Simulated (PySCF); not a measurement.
## Bh(97+) (bohrium, charge +97): Hartree-Fock from Schrödinger to Dirac-Coulomb-Breit

Occupied: 1s1/2, 2s1/2, 2p1/2, 2p3/2. Hartree-Fock calculated with PySCF 2.14 in an even-tempered Gaussian basis (15 s from 35 bohr⁻², ratio 2.7; 14 p from 42 bohr⁻², ratio 2.7), Gaussian nucleus throughout. NR is non-relativistic, sf-X2C the spin-free one-electron X2C Hamiltonian, X2C adds the bare one-electron spin-orbit term, X2C-SNSO screens it by Boettger's factors, DC is four-component Dirac-Coulomb, and the Gaunt and Breit terms are added at first order (total energies over the DC spinors, levels after relaxing the spinors in that mean field). QED terms are absent. Levels marked empty are virtual spinors of this ion.

| level (eV) | NR | sf-X2C | X2C | X2C-SNSO |
| --- | --- | --- | --- | --- |
| 1s1/2 | -148847.9 | -181556.5 | -181384.2 | -181392.1 |
| 2s1/2 | -34860.8 | -44776.5 | -44732.0 | -44734.0 |
| 2p1/2 | -34297.8 | -37257.7 | -44055.4 | -43862.3 |
| 2p3/2 | -34297.8 | -37257.7 | -35225.7 | -35259.8 |
| 3s1/2 (empty) | -14824.6 | -18012.9 | -18004.6 | -18005.0 |
| 3p1/2 (empty) | -14646.2 | -15886.4 | -17757.9 | -17706.7 |
| 3p3/2 (empty) | -14646.2 | -15886.4 | -15299.8 | -15309.7 |

Q: Where do the four-component calculations put these levels?

A: 1s1/2: DC -181750.3, DC+Gaunt -180906.2, DC+Breit -180956.6; 2s1/2: DC -44803.0, DC+Gaunt -44694.8, DC+Breit -44704.1; 2p1/2: DC -43948.2, DC+Gaunt -43761.8, DC+Breit -43775.7; 2p3/2: DC -35294.7, DC+Gaunt -35196.5, DC+Breit -35211.3; 3s1/2 (empty): DC -18021.8, DC+Gaunt -17992.1, DC+Breit -17996.0; 3p1/2 (empty): DC -17729.9, DC+Gaunt -17681.8, DC+Breit -17687.1; 3p3/2 (empty): DC -15317.5, DC+Gaunt -15291.3, DC+Breit -15296.7 (eV).

```
Hamiltonian  E (hartree)  E − E(DC) (hartree)  CPU seconds
         NR  -21972.0279            4238.5547         0.19
     sf-X2C  -25986.0803             224.5024         0.19
        X2C  -26192.8728              17.7099         0.15
   X2C-SNSO  -26183.4310              27.1517         0.15
         DC  -26210.5827               0.0000           13
   DC+Gaunt  -26159.6243              50.9584           23
   DC+Breit  -26163.6435              46.9392           64
```

Weight of the small component: 1s1/2 0.184, 2s1/2 0.0456, 2p1/2 0.0458, 2p3/2 0.0363, 3s1/2 0.0180, 3p1/2 0.0180, 3p3/2 0.0155.

Koopmans' value for the highest occupied level at DC+Breit: 35211.3 eV, against an ionisation energy of 35200 ± 400 eV (theoretical estimate listed by NIST; NIST Atomic Spectra Database, ionization energies); the former lacks relaxation, correlation, QED and recoil.

The whole ladder took 100 s of wall time on 1 thread of Intel(R) Xeon(R) 6975P-C (shared host), launched as `OMP_NUM_THREADS=1 python relrun2.py TASK.json OUT` (a driver that calls PySCF for each Hamiltonian).
